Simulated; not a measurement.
The numbers below are computed, except where a source is named.
Species: Er V. Configuration: [Xe] 4f9 6s1 (not the ground configuration).

Level of theory: Dirac Kohn-Sham, PBE, spin-unpolarised, spherical densities, point nucleus; open shells are shared between the two j in proportion to 2j + 1 (a radial shooting solver on a logarithmic mesh with Libxc functionals).

Energy parts (hartree):
part                       energy
total                 -13095.4149
kinetic                14458.8950
electron-nucleus      -32251.1699
Hartree                 4973.4662
exchange-correlation    -276.6062

Orbitals (lengths in bohr, moments of r in powers of bohr; <r^-3> diverges for s and p1/2; r(90%) holds 90 % of the orbital's charge):
| orbital | occ. | eigenvalue (hartree) | <r^4> | <1/r> | <r^-3> | r(90%) |
|---|---|---|---|---|---|---|
| 1s1/2 | 2 | -2108.518 | 8.641e-07 | 77.59 | - | 0.0369 |
| 2s1/2 | 2 | -356.1325 | 0.0001338 | 18.65 | - | 0.134 |
| 2p1/2 | 2 | -339.2801 | 0.00008193 | 18.62 | - | 0.118 |
| 2p3/2 | 4 | -305.5913 | 0.0001119 | 16.15 | 12190 | 0.128 |
| 3s1/2 | 2 | -81.85140 | 0.005077 | 6.826 | - | 0.330 |
| 3p1/2 | 2 | -74.46608 | 0.004559 | 6.740 | - | 0.323 |
| 3p3/2 | 4 | -67.39261 | 0.005747 | 6.109 | 2657 | 0.342 |
| 3d3/2 | 4 | -54.77459 | 0.004043 | 5.993 | 452.0 | 0.314 |
| 3d5/2 | 6 | -53.22992 | 0.004342 | 5.839 | 395.1 | 0.319 |
| 4s1/2 | 2 | -18.18766 | 0.1215 | 2.868 | - | 0.727 |
| 4p1/2 | 2 | -15.23144 | 0.1355 | 2.761 | - | 0.748 |
| 4p3/2 | 4 | -13.61918 | 0.1704 | 2.544 | 606.8 | 0.792 |
| 4d3/2 | 4 | -8.74890 | 0.2292 | 2.331 | 89.27 | 0.855 |
| 4d5/2 | 6 | -8.45227 | 0.2464 | 2.279 | 76.79 | 0.871 |
| 5s1/2 | 2 | -3.93462 | 3.519 | 1.137 | - | 1.69 |
| 5p1/2 | 2 | -3.05556 | 5.180 | 1.029 | - | 1.86 |
| 5p3/2 | 4 | -2.80057 | 6.560 | 0.9578 | 95.54 | 1.97 |
| 4f5/2 | 3.85714 | -2.53289 | 0.8130 | 1.821 | 12.86 | 1.15 |
| 4f7/2 | 5.14286 | -2.48503 | 0.8547 | 1.800 | 12.37 | 1.16 |
| 5d3/2 | 0 | -1.59105 | 19.46 | 0.7312 | 9.137 | 2.61 |
| 5d5/2 | 0 | -1.56112 | 20.80 | 0.7171 | 7.846 | 2.65 |
| 6s1/2 | 1 | -1.33330 | 83.04 | 0.4910 | - | 3.71 |
| 6p1/2 | 0 | -1.09451 | 132.8 | 0.4360 | - | 4.18 |
| 6p3/2 | 0 | -1.04277 | 157.7 | 0.4156 | 19.84 | 4.36 |
| 5f5/2 | 0 | -0.67572 | 238.8 | 0.3736 | 0.5048 | 4.90 |
| 5f7/2 | 0 | -0.67390 | 242.2 | 0.3725 | 0.4984 | 4.92 |
| 7s1/2 | 0 | -0.66472 | 867.6 | 0.2764 | - | 6.63 |

The highest occupied level is 6s1/2 at -36.281 eV. The configuration is held as typed, so some empty levels lie below it. Summed over all electrons, <r^2> = 35.89 bohr^2, which gives a Langevin (diamagnetic) susceptibility term of -28.4 x 10^-6 cm^3/mol. The density falls to 0.001 e/bohr^3 at r = 3.74 bohr.

The calculation behind this took 0.15 s on one thread (processor not recorded).
